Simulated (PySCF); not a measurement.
**Molecular orbitals of AtC⁺**

PBE0 at R = 2.011 Å; At cc-pVDZ-PP with ECP60, C cc-pVDZ; scalar-relativistic core potentials (PySCF 2.14). State: ¹Σ⁺ (singlet), closed shell. Only the outer orbitals are listed, counted within each symmetry, core potentials removing the inner ones.

```tsv
orbital	occ.	ε (eV)	on At (%)	main shells (%)
5σ	2	-30.54	81	79 At s, 14 C s
6σ	2	-23.28	35	64 C s, 18 At s, 17 At p
3π	2	-15.93	77	76 At p, 22 C p
3π	2	-15.93	77	76 At p, 22 C p
7σ	2	-15.84	35	43 C p, 34 At p, 22 C s
4π	0	-10.50	27	74 C p, 24 At p
4π	0	-10.50	27	74 C p, 24 At p
8σ	0	-6.94	66	56 At p, 38 C p, 9 At d
```

Problem. Which are the highest filled and the lowest empty level, where do they sit, and how wide is the gap?

Solution. Highest filled 7σ at -15.84 eV (in %: 43 C p, 34 At p, 22 C s); lowest empty 4π at -10.50 eV (in %: 74 C p, 24 At p); the gap at PBE0 is 5.34 eV.

```
bond order (Mayer)                                                                                                : 2.34
⟨S²⟩                                                                                                              : 0.000
charge on At (Mulliken, basis-dependent)                                                                          : 0.91
charge on At (Löwdin, basis-dependent)                                                                            : 1.02
dipole moment (positive dipole points towards C; it is taken about the centre of mass and depends on that origin) : 0.07 D
polarisability along the bond                                                                                     : 52.5 bohr³
polarisability across the bond                                                                                    : 21.0 bohr³
```

Spin–orbit coupling is left out, which matters for elements this heavy, above all for dissociation energies.
